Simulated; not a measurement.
cis-Ti(THF)2F4 (C₈H₁₆F₄O₂Ti), relaxed as a singlet with RKS PBE-D4/def2-SVP, starting from the GFN2-xTB geometry. Force threshold 0.03 eV/Å.

Start:

Cartesian coordinates in Å:
```
C 2.055 -0.548 1.380
C 2.040 -1.046 2.819
C 1.389 -2.417 2.645
C 0.422 -2.192 1.474
C -2.174 0.761 -1.055
C -2.686 2.196 -1.070
C -1.646 2.863 -1.968
C -0.363 2.083 -1.646
F 0.106 -0.653 -2.983
F 1.533 -2.239 -1.401
F -0.977 -1.679 -0.834
F 1.723 0.361 -1.170
O 0.787 -0.946 0.852
O -0.756 0.891 -0.938
Ti 0.485 -0.856 -1.300
H 2.127 0.537 1.282
H 2.861 -1.024 0.803
H 3.034 -1.098 3.256
H 1.412 -0.398 3.433
H 2.143 -3.157 2.376
H 0.873 -2.756 3.540
H 0.481 -2.998 0.734
H -0.617 -2.086 1.805
H -2.522 0.170 -0.205
H -2.422 0.241 -1.991
H -3.698 2.277 -1.456
H -2.651 2.616 -0.064
H -1.916 2.729 -3.015
H -1.537 3.927 -1.769
H 0.185 1.803 -2.552
H 0.307 2.637 -0.980
```

(1) Estimate the energy that the relaxation releases and the steps that it takes.

(2) Does the start keep its bonding and symmetry?

(3) Predict the relaxed structure.

## Answers

(1) 0.48 eV, in 20 steps; 83 s on 2 threads of AMD EPYC 7R13 on a shared host and a share (18 GiB) of an NVIDIA H100 80GB HBM3. The force fell under the threshold at step 6, but the optimiser went on and released 0.024 eV more. No frequencies were taken in this run, so the end may be a saddle point.

(2) By distances, no bond broke or formed. The bond that changes most is O14–Ti15, from 2.17 to 2.27 Å (atoms count from 1). Point group C2 at the start, C2 at the end, both within 0.05 Å.

(3) 
```csv
atom,x (Å),y (Å),z (Å)
C1,1.6657,-0.3170,1.5216
C2,1.7428,-1.0277,2.8711
C3,1.5078,-2.4914,2.4721
C4,0.4322,-2.3576,1.3978
C5,-1.9937,0.8990,-0.6389
C6,-2.4717,2.3250,-0.9037
C7,-1.6362,2.7162,-2.1309
C8,-0.2837,2.0882,-1.8064
F9,0.2948,-0.6685,-3.2343
F10,1.4959,-2.5045,-1.5735
F11,-1.0374,-1.7061,-1.0676
F12,1.8965,0.1916,-1.2329
O13,0.7204,-1.0947,0.7449
O14,-0.6064,0.8876,-1.0590
Ti15,0.5660,-1.0002,-1.5177
H16,1.2897,0.7241,1.5724
H17,2.6369,-0.3056,0.9855
H18,2.7107,-0.8588,3.3820
H19,0.9352,-0.6769,3.5476
H20,2.4310,-2.9240,2.0333
H21,1.1929,-3.1372,3.3146
H22,0.4574,-3.1524,0.6288
H23,-0.5920,-2.3084,1.8273
H24,-2.0296,0.5937,0.4256
H25,-2.5477,0.1427,-1.2321
H26,-3.5642,2.3783,-1.0775
H27,-2.2311,2.9868,-0.0452
H28,-2.0591,2.2551,-3.0476
H29,-1.5718,3.8094,-2.2949
H30,0.3027,1.7889,-2.6953
H31,0.3461,2.7444,-1.1672
```
Bond lengths: 6 × C–C 1.53 to 1.54 Å; 4 × F–Ti 1.77 to 1.81 Å; 4 × C–O 1.45 Å; 2 × O–Ti 2.27 Å; 16 × C–H 1.11 Å.
